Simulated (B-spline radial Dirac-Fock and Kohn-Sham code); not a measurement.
**Auger decay of the N2 hole in Bk²⁺**

System: Bk²⁺ in the configuration [Rn] 5f9.

The computed values come from a B-spline atomic structure program: one-electron (LDA, Dirac) transition rates at Dirac-Fock energies. Kinetic energies are configuration averages from the vacuum level; the two-hole energies are estimated from single-hole states.

```csv
transition,kinetic energy (eV),width (meV),share (%)
N2-N3O3,22.88,374,3.0
N2-N4N6,42.45,695,5.6
N2-N4N7,53.76,2130,17.2
N2-N5N6,96.06,857,6.9
N2-N5N7,113.7,244,2.0
N2-N3O4,138.8,249,2.0
N2-N3O5,151.1,357,2.9
N2-N4O1,160.2,734,5.9
N2-N5O1,216.9,114,0.9
N2-N4O2,238.2,607,4.9
N2-N5O2,294.4,498,4.0
N2-N4O3,317.3,680,5.5
N2-N4O4,434.4,362,2.9
N2-N4O5,445.9,507,4.1
N2-N6N7,499.4,206,1.7
N2-N4P1,517.1,140,1.1
N2-N4O7,571.9,126,1.0
N2-N6O1,606.9,113,0.9
N2-N6O2,684.8,419,3.4
N2-N7O2,699.4,637,5.1
N2-N6O4,880.9,131,1.1
N2-N6O5,892.7,126,1.0
N2-N7O4,895.5,288,2.3
N2-O2O5,1078.7,109,0.9
```

Coster-Kronig rates are the weakest part of this model and often come out 1.5 to 2.5 times too large. Super-Coster-Kronig decay this fast strains the one-particle picture, and such widths tend to come out too large. The listed channels hold 86 % of the non-radiative rate. Summed by principal shells, of 12.4 eV in all: NNO 56.0 %, NNN 33.7 %, NNP 5.6 %, NOO 4.0 %, NOP 0.6 %.
